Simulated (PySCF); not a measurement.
# Removal energies of Lr⁺ from EOM-IP-GCCSD

Reference: closed-shell Lr⁺, [Rn] 5f14 7s2; one electron is removed. Calculated with PySCF 2.14, two-component X2C-1e with screened spin-orbit coupling, dyall-v2z with one added diffuse shell each of s, p, d, f type (27s24p18d13f, 280 functions); frozen [Xe] 4f14 5d10; the 244 highest virtual spinors dropped; of the others 110 kept and the rest restored at second order. No Breit or QED terms. Binding energies in eV.

| level | Koopmans | second order | EOM-CCSD |
| --- | --- | --- | --- |
| 6p3/2 | 40.578 | 36.491 | 40.088 |
| 5f5/2 | 30.652 | 23.582 | 26.871 |
| 5f7/2 | 27.604 | 21.131 | 24.126 |
| 7s1/2 | 13.290 | 14.313 | 14.366 |

In EOM-CCSD the overlap with the one-orbital guess is low for 5f5/2 (weight 0.75), 5f7/2 (weight 0.69). That can mean mixing with two-hole, one-particle states, where second order and EOM-CCSD lose accuracy, or only a rotation among the degenerate components of the shell; the terms of those configurations are not listed.

For comparison, the ionisation energy of Lr⁺ is 14.54 ± 0.04 eV (theoretical estimate listed by NIST; NIST Atomic Spectra Database, ionization energies).

Only part of the computed levels is shown.

Where second order misses EOM-CCSD by more than 1 eV, it overshoots the relaxation and correlation of that hole or particle, which higher orders damp.

Time and hardware: the PySCF run behind this lasted 30 s of wall time on 8 threads of Arm Neoverse V2. The host was shared, so the time is rough. Work shared with other runs, such as the integrals, isn't counted.
